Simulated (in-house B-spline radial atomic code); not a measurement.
Orbital energies and mean radii along the 57-electron series, configuration 1s2 2s2 2p6 3s2 3p6 3d10 4s2 4p6 4d10 4f5/2(6) 4f7/2(5). The effective charge is n√(-2ε), a non-relativistic measure. Computed with a B-spline radial code for spherical atoms: Dirac-Hartree-Fock, jj configuration that fills j = l - 1/2 first, finite nuclei.

For ions that NIST doesn't list, the configuration is carried over from the isoelectronic series.

```tsv
ion	Z	energy of 4f5/2 (Eh)	mean radius of 4f5/2 (bohr)	energy of 4p1/2 (Eh)	mean radius of 4p1/2 (bohr)	effective charge of 4f5/2
Np36+	93	-58.011	0.31891	-92.26	0.30618	43.086
Pu37+	94	-60.888	0.31284	-96.317	0.30064	44.141
Am38+	95	-63.83	0.307	-100.48	0.29524	45.195
Cm39+	96	-66.835	0.30139	-104.75	0.28997	46.246
Bk40+	97	-69.905	0.29599	-109.13	0.28483	47.297
Cf41+	98	-73.039	0.29079	-113.61	0.27982	48.345
Es42+	99	-76.238	0.28577	-118.21	0.27493	49.392
Fm43+	100	-79.5	0.28093	-122.93	0.27015	50.438
Md44+	101	-82.827	0.27625	-127.76	0.26547	51.483
No45+	102	-86.218	0.27174	-132.72	0.2609	52.526
Lr46+	103	-89.673	0.26737	-137.79	0.25643	53.568
Rf47+	104	-93.193	0.26314	-143	0.25205	54.609
Db48+	105	-96.776	0.25904	-148.33	0.24776	55.649
Sg49+	106	-100.42	0.25508	-153.8	0.24356	56.688
Bh50+	107	-104.14	0.25123	-159.4	0.23943	57.726
Hs51+	108	-107.91	0.2475	-165.15	0.23539	58.764
Mt52+	109	-111.75	0.24388	-171.03	0.23142	59.8
Ds53+	110	-115.66	0.24037	-177.07	0.22752	60.836
Rg54+	111	-119.62	0.23696	-183.26	0.22369	61.871
```

Question: How does the screening of 4f5/2 change?

Answer: Z less the effective charge goes from 49.91 at Z = 93 to 49.13 at Z = 111; as the effective charge is taken from the energy by the non-relativistic formula, relativistic binding enters this too.

Cost: 19 timed runs behind this took 0.52 to 1.9 s of wall time each (median 0.69 s), on one thread (processor not recorded).
